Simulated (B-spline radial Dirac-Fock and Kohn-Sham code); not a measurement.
Radiative decay of the M4 hole in Fm⁴⁺

System: fermium as Fm⁴⁺, configuration 1s2 2s2 2p6 3s2 3p6 3d10 4s2 4p6 4d10 4f14 5s2 5p6 5d10 5f10 6s2 6p6.

Input file task.json (cfg lists n, l and occupation; rrms is the nuclear radius in fm):

```json
{"items": [{
  "Z": 100,
  "q": 4,
  "cfg": [[1, 0, 2], [2, 0, 2], [2, 1, 6], [3, 0, 2], [3, 1, 6], [3, 2, 10], [4, 0, 2], [4, 1, 6], [4, 2, 10], [4, 3, 14], [5, 0, 2], [5, 1, 6], [5, 2, 10], [5, 3, 10], [6, 0, 2], [6, 1, 6]],
  "A": 257,
  "rrms": 5.8852,
  "do": ["binding", "quiet", "decay"],
  "holes": ["K", "L1", "L2", "L3", "M1", "M2", "M3", "M4", "M5", "N1", "N2", "N3", "N4", "N5", "N6", "N7"]
}]}
```

Launch: `python xray_run.py task.json out`

Level of theory: independent-particle radiative and Coulomb Auger rates from relativistic LDA hole-state orbitals, with Dirac-Fock energies; a radial finite-basis atomic code.

```tsv
line	multipole	energy (eV)	width (meV)	share (%)
M4-N2	E1	2995.4	12.5	3.93
M4-N3	E1	3370.4	0.964	0.303
M4-N6	E1	4163.5	276	86.9
M4-O2	E1	4382.0	3.08	0.969
M4-O3	E1	4477.7	0.241	0.0756
M4-P2	E1	4725.2	0.574	0.180
M4-O6	E1	4753.6	24.3	7.64
```

The listed lines hold 99.9 % of the radiative rate. The radiative width is 0.318 eV in the length form and 0.321 eV in the velocity form; the two differ because the transition energies are not eigenvalue differences of the potential that gave the orbitals.

Values without a named source are computed, but for edge energies of neutral atoms, which are taken from tables.
